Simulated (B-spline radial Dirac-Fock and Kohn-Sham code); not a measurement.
**K-line shifts caused by a second vacancy in Fr**

System: neutral francium, [Rn] 7p1 (an excited configuration).

These are calculated numbers from a radial finite-basis atomic code; the model is relaxed Dirac-Fock hole states (ΔSCF) with Breit and QED corrections and a finite nucleus. Each two-hole energy is an average over J within one jj subconfiguration, not an observable level; in light atoms, where LS coupling holds, the j-resolved values are not observed lines, and for a K spectator the Kα1 hypersatellite is nearly forbidden. Correlation and solid-state effects are left out.

Lines without a spectator: Kα2 (K-L2) 83223.7 eV, Kα1 (K-L3) 86098.9 eV, Kβ3 (K-M2) 96802.0 eV, Kβ1 (K-M3) 97460.7 eV. Shifts in eV with one spectator hole (a dash: not computed, or left out as unreliable):

```
spectator hole      Kα2      Kα1      Kβ3      Kβ1
        K (1s)  +1270.6  +1409.7  +1657.6  +1690.9
    L2 (2p1/2)   +173.9   +246.8        –   +437.9
    L3 (2p3/2)   +107.7   +127.2   +289.3        –
    M2 (3p1/2)        –    +41.4    +72.6    +86.9
    M3 (3p3/2)   +17.60        –    +53.7    +55.9
    M4 (3d3/2)    +5.24    +2.30        –        –
    M5 (3d5/2)    -0.98    +4.21        –        –
```
